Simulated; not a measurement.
`[CH3][AlH][S]C` + `C=C(C)[SiH3]` → `C=[C](C)[AlH][CH3]` + `CS[SiH3]`  (redistribution)

Gas-phase electronic energies from the program, PBE0-D4/def2-TZVP geometries. CCSD(T)/CBS adds triple-zeta CCSD(T) − MP2 to the extrapolated MP2 energy (def2 sets, frozen cores). Functionals use def2-TZVPP. B3LYP here is the variant with VWN-RPA as its local correlation; programs differ in this. One conformer a species, not always the lowest.

Is it downhill or uphill in electronic energy at CCSD(T)/CBS, and by how much? (Estimate.)

The program gave: Uphill: ΔE = +55.7 kJ/mol.

What do these levels give: PBE-D4, PBE0, B3LYP, SCS-MP2/def2-TZVPP, CCSD/def2-TZVPP, HF/def2-QZVPP? (Best estimate.)

Computed: PBE-D4 53.7, PBE0 53.4, B3LYP 53.2, SCS-MP2/def2-TZVPP 54.6, CCSD/def2-TZVPP 55.5, HF/def2-QZVPP 53.7 kJ/mol.

Largest T1 diagnostic among the species: 0.011.

Wall times of runs on species here: PBE0-D4/def2-TZVP vibrational analysis (3 runs), 39 s to 4.1 min each. They ran on 2 to 4 threads of Arm Neoverse V2 or Intel Xeon Platinum 8375C (where recorded). Some shared hosts; development build.
